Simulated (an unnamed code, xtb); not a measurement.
## CH3F3Si: where a starting geometry ends

The starting geometry of this gas-phase singlet has its atoms placed at random.

```yaml
atoms:
  - { symbol: C, position_ang: [0.3887, -0.6630, 0.8660] }
  - { symbol: F, position_ang: [1.0657, -0.7608, -0.0983] }
  - { symbol: F, position_ang: [-1.5353, 0.2701, -1.4812] }
  - { symbol: F, position_ang: [0.7131, -0.8460, -1.3978] }
  - { symbol: Si, position_ang: [-1.0930, 1.3804, -0.0824] }
  - { symbol: H, position_ang: [0.4769, 0.0404, -0.2610] }
  - { symbol: H, position_ang: [-1.2519, -0.2186, -0.8157] }
  - { symbol: H, position_ang: [1.8445, -0.5759, -0.7673] }
```

Problem. Guess where an optimisation with r2SCAN-D4/def2-SVP ends from this start.

Solution. It loosens into CHFSi + FH + FH, which stay close as a complex. Distances that change by over a tenth: C1–F2 (1.18 → 1.38 Å), C1–H6 (1.33 → 1.11 Å), F2–F4 (1.35 → 2.57 Å). Contacts that open: F2–H6 (1.01 → 2.05 Å), F2–H8 (1.04 → 1.65 Å), F3–Si5 (1.84 → 4.48 Å), Si5–H7 (1.77 → 4.64 Å). Contacts that close: C1–Si5 (2.70 → 1.74 Å), F4–H8 (1.32 → 0.94 Å).

The energy falls by 24.97 eV over 34 steps:

```json
{"step": "1", "E − E(last) (eV)": "24.972"}
{"step": "5", "E − E(last) (eV)": "3.616"}
{"step": "8", "E − E(last) (eV)": "1.254"}
{"step": "12", "E − E(last) (eV)": "0.153"}
{"step": "16", "E − E(last) (eV)": "0.083"}
{"step": "19", "E − E(last) (eV)": "0.038"}
{"step": "23", "E − E(last) (eV)": "0.004"}
{"step": "27", "E − E(last) (eV)": "0.001"}
{"step": "30", "E − E(last) (eV)": "0.000"}
{"step": "34", "E − E(last) (eV)": "0.000"}
```

Final geometry (Å):

```xyz
8

C     0.0899    0.2365    0.7651
F     1.0878   -0.6843    0.5425
F    -1.1289    0.3286   -2.1632
F     0.8326   -1.3062   -1.9366
Si   -0.4137    1.1173    2.1846
H    -0.4833    0.4285   -0.1661
H    -0.4335   -0.3030   -2.2368
H     1.0578   -1.1910   -1.0271
```

From the same start GFN2-xTB reaches the same bonding as this run.

From so rough a start the end depends on the optimiser's path, so another program may land elsewhere. The end wasn't checked by frequencies. Run with the unnamed code, 57 s on 1 thread of Intel(R) Xeon(R) 6975P-C (Granite Rapids), on a shared host.
